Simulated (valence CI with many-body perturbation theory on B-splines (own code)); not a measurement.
**Fl LXVI: key properties**

Level of theory: valence CI with perturbative core correlation (CI+MBPT): three valence electrons over a frozen Dirac-Fock core [Kr] 4d10, radial functions for each j: 7 s, 7 p, 7 d, 7 f, 4 g, 2 h, with the one-electron correlation potential Σ1, the two-electron term Σ2, the three-electron term Σ3, Breit, model QED; selected CI, second order for the rest, scaled by the run's own slope (own B-spline code, finite nucleus).

The last digits are not significant, and no measured levels were compared; by estimate large intervals hold to a few tenths of a per cent, small ones and those within an open d or f shell to about a per cent. The list stops below the first excitations out of the core. Only levels of the ground parity were solved; by the run's estimate the other parity begins above the list, which can be wrong where configurations are misplaced. The start configuration was taken from a lighter ion of the sequence.

Levels are named by their leading jj configuration (3d3/2^4 stands for four electrons in 3d with j = 3/2), which in mixed levels can hold well under half, so a name can repeat and another be missing.

Rates and lifetimes use the calculated energies. Strong lines usually hold to 10 to 20 %, long lifetimes can be off by a factor of two.

Problem. What is the ground level?

Solution. (4f5/2^3) J=9/2, composition 54 % 4f³ ⁴I° + 36 % 4f³ ²H° + 8 % 4f³ ²G°, g = 0.822.

Problem. How well does LS coupling describe the low levels?

Solution. Among the lowest 20 levels the leading LS term, summed over configurations, holds 51 % on average. For single configurations the figures are 51 % in LS and 99 % in jj coupling. Terms mix most in the J = 3/2 level at 457860 cm⁻¹, where the leading one holds 33 %.

Problem. Name the longest-lived excited levels whose lifetime is computed, and their main decay.

Solution. (4f5/2^3) J=5/2 at 141590 cm⁻¹ lives 26.1 ms, mostly by M1 to (4f5/2^3) J=3/2. The lifetime of (4f5/2^3) J=3/2 is too uncertain to give, and may be longer.

Problem. What is the ionisation energy?

Solution. 4403.5 eV.

The run behind this took 36 s of wall time on one thread of Intel Xeon at 2.3 GHz. The host was shared, so the time is rough.
